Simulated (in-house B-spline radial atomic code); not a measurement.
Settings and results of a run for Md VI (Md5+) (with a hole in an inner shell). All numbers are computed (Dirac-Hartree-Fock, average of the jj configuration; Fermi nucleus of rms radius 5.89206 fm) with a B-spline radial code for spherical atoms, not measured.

In the input, a minus or plus after the letter marks the j = l - 1/2 or j = l + 1/2 subshell.

Command:
```bash
python run_scf.py task.json out
```
Settings (nuclear radius in fm, mass in u):
```
Z                101
configuration    1s2 2s2 2p6 3s2 3p6 3d10 4s2 4p6 4d10 4f14 5s2 5p-2 5p+3 5d10 5f11 6s2 6p6
hamiltonian      dirac
method           hf
spin_polarised   False
nucleus          fermi
rms_radius       5.89206
atomic_mass      258.09843
speed_of_light   137.035999084
```

Output (hartree, bohr):
```
 radial grid: 70 intervals, B-splines of order 8, outer radius 33.6842 bohr

 iter        energy (Eh)    residual
    1      -35740.745113    2.51e+00
    2      -35764.725182    9.98e-01
    3      -35776.380604    2.36e-01
    4      -35777.172283    7.93e-02
    5      -35777.251924    2.05e-02
    6      -35777.261034    7.93e-03
    7      -35777.262197    1.06e-03
    8      -35777.262238    3.41e-04
    9      -35777.262240    1.18e-05
   10      -35777.262240    1.64e-06
   11      -35777.262240    5.69e-08

 total energy                    -35777.26224
 kinetic                           46348.1544
 electron-nucleus                 -94493.5247
 electron-electron                 12368.1080

 first-order corrections (not in the total)
   Gaunt                            59.3753
   retardation                      -6.1754
   frequency dependence             -1.5764
   self-energy                      51.5557
   Uehling                         -15.0232
   Wichmann-Kroll                    0.8805
   recoil                            0.0409

 orbital      occ     eigenvalue          <r>       <r^2>       <1/r>       r_max    small
 1s1/2      2.000     -5393.0136    0.0118112  0.00019889     146.358     0.00678  1.59e-01
 2s1/2      2.000     -1054.8094    0.0486386  0.00287989     37.8744     0.04181  3.82e-02
 2p1/2      2.000     -1019.9116    0.0388299  0.00193981     37.8897     0.02897  3.85e-02
 2p3/2      4.000      -793.3610    0.0503304  0.00309194     25.4032     0.03911  3.11e-02
 3s1/2      2.000      -279.4554      0.12725   0.0187121     13.6087      0.1187  1.33e-02
 3p1/2      2.000      -263.4451     0.118903   0.0166496     13.5234      0.1093  1.33e-02
 3p3/2      4.000      -209.5075      0.13939   0.0226377      10.216      0.1291  1.11e-02
 3d3/2      4.000      -184.8549     0.119691   0.0168254     10.0992     0.09862  1.10e-02
 3d5/2      6.000      -174.6410     0.125561   0.0183895      9.5026      0.1038  1.05e-02
 4s1/2      2.000       -78.7275     0.274404   0.0851559     5.82248      0.2633  4.98e-03
 4p1/2      2.000       -71.2491     0.271329   0.0839505     5.71617      0.2585  4.88e-03
 4p3/2      4.000       -56.3530     0.309441     0.10885     4.61032      0.2953  4.10e-03
 4d3/2      4.000       -44.6240     0.302754    0.105583     4.43615       0.282  3.88e-03
 4d5/2      6.000       -41.9759     0.313652     0.11308     4.22624      0.2923  3.69e-03
 4f5/2      6.000       -26.5031     0.296307    0.101855     3.97843      0.2438  3.32e-03
 4f7/2      8.000       -25.7702     0.301468     0.10527     3.90018      0.2483  3.24e-03
 5s1/2      2.000       -20.7565     0.558467    0.348638     2.62837      0.5353  1.71e-03
 5p1/2      2.000       -17.6433     0.575056    0.371325     2.51547      0.5458  1.61e-03
 5p3/2      3.000       -13.7779     0.655646    0.483452     2.09742       0.618  1.31e-03
 5d3/2      4.000        -9.0034     0.709992    0.571827      1.8882      0.6513  1.10e-03
 5d5/2      6.000        -8.3532     0.737244    0.616331      1.8019      0.6744  1.03e-03
 5f5/2      4.714        -3.0742     0.938549      1.0347     1.38639      0.7743  6.46e-04
 5f7/2      6.286        -2.9622     0.962507     1.08934     1.34963        0.79  6.17e-04
 6s1/2      2.000        -5.0846       1.1969      1.5969     1.13155       1.108  4.49e-04
 6p1/2      2.000        -3.9681      1.29047     1.86257     1.04078       1.181  3.91e-04
 6p3/2      4.000        -3.1912      1.49294     2.49302     0.87629       1.366  3.03e-04

 Slater integrals (Eh)
   F0(5p1/2,5p1/2)               1.559742
   F0(5p1/2,5p3/2)               1.451353
   G2(5p1/2,5p3/2)               0.714307
   F0(5p1/2,5f5/2)               1.153187
   G2(5p1/2,5f5/2)               0.399418
   F0(5p1/2,5f7/2)               1.131842
   G4(5p1/2,5f7/2)               0.257443
   F0(5p3/2,5p3/2)               1.368644
   F2(5p3/2,5p3/2)               0.735062
   F0(5p3/2,5f5/2)               1.112959
   F2(5p3/2,5f5/2)               0.534958
   G2(5p3/2,5f5/2)               0.474866
   G4(5p3/2,5f5/2)               0.324887
   F0(5p3/2,5f7/2)               1.094090
   F2(5p3/2,5f7/2)               0.519450
   G2(5p3/2,5f7/2)               0.455211
   G4(5p3/2,5f7/2)               0.311225
   F0(5f5/2,5f5/2)               0.963628
   F2(5f5/2,5f5/2)               0.489064
   F4(5f5/2,5f5/2)               0.323516
   F0(5f5/2,5f7/2)               0.951567
   F2(5f5/2,5f7/2)               0.482661
   F4(5f5/2,5f7/2)               0.319060
   G2(5f5/2,5f7/2)               0.481732
   (list cut)
```

Run time, properties included: 1.8 s on 1 thread of Arm Neoverse V1, with other jobs on the host.

For the Dirac Hamiltonian the kinetic term is c α·p + (β - 1)c².
